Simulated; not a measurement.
Isolated molecules relaxed with PBE0-D4/def2-TZVP; ΔE leaves out vibrations. CCSD(T)/CBS is the MP2 limit (def2-TZVPP, def2-QZVPP) plus CCSD(T) − MP2 in def2-TZVPP, frozen cores. This one scheme is used for every species. Functionals use def2-TZVPP. B3LYP here is the variant with VWN-RPA as its local correlation; programs differ in this. Each species was taken in one conformer, which may not be the lowest.

Consider the formal exchange of groups at a C–N bond: `NC[SiH](Cl)Cl` + CH₄ → `CC[SiH](Cl)Cl` + NH₃.

```json
{"species": "`NC[SiH](Cl)Cl`", "B3LYP-D4 energy (Eh)": "-1306.00988"}
{"species": "CH₄", "B3LYP-D4 energy (Eh)": "-40.54051"}
{"species": "`CC[SiH](Cl)Cl`", "B3LYP-D4 energy (Eh)": "-1289.97372"}
{"species": "NH₃", "B3LYP-D4 energy (Eh)": "-56.58929"}
```

Task: Work out ΔE.

Result: ΔE = (-1289.97372) + (-56.58929) − (-1306.00988) − (-40.54051) = -0.01262 Eh = -33.1 kJ/mol. CCSD(T)/CBS gives -41.5 kJ/mol.

Largest T1 diagnostic among the species: 0.009.

From PBE to PBE0 (25 % exact exchange), in def2-TZVPP and without D4, ΔE moves by −4.0 kJ/mol.

Wall times of runs on species here: MP2/def2-QZVPP single point (2 runs), 12 to 25 s each. They ran on 2 to 4 threads of Arm Neoverse V1 (where recorded), plus one NVIDIA H100 GPU for one of the runs. Some shared hosts and GPUs; development build.
